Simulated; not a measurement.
Problem. These are the eigenvalues of the occupied orbitals of an atom or ion with whole-number occupations (Ry). All-electron calculation, scalar-relativistic Kohn-Sham, r2SCAN, spin-polarised, spherical densities, finite nucleus; meta-GGA in the generalised Kohn-Sham scheme; Fermi nuclear charge, rms radius of each element as measured or else 0.836 A^(1/3) + 0.57 fm. Program: a radial shooting solver on a logarithmic mesh with Libxc functionals.

1s down: -8088.868
1s up: -8088.868
2s down: -1503.698
2s up: -1503.697
2p down: -1259.164
2p up: -1259.164
3s up: -378.9025
3s down: -378.8950
3p up: -310.3622
3p down: -310.3546
3d up: -248.5631
3d down: -248.5574
4s up: -96.85327
4s down: -96.84942
4p up: -74.35703
4p down: -74.35431
4d up: -50.85126
4d down: -50.84811
4f up: -25.72669
4f down: -25.72029
5s up: -22.41750
5s down: -22.39522
5p up: -15.58741
5p down: -15.55415
5d up: -8.13862
5d down: -8.09165
6s up: -4.87550
6s down: -4.82412
6p up: -3.20847
6p down: -3.16664
5f up: -1.64635

Which element is it, and in what charge state? The configuration may be excited. Open shells, if any, are filled with parallel spins first.

Solution. Z = 90, thorium, charge +3: Th3+ in [Rn] 5f1. The list shows which subshells hold electrons but not how many an open one holds; the 1s level, -4044.4 hartree, gives Z - s = 89.9 by -(Z - s)^2/2, which with screening and relativity narrows Z to a few neighbours, and the depths of the outer levels then fix element, charge and occupations together.

Timing: the calculation behind this took 0.29 s on one thread (processor not recorded).
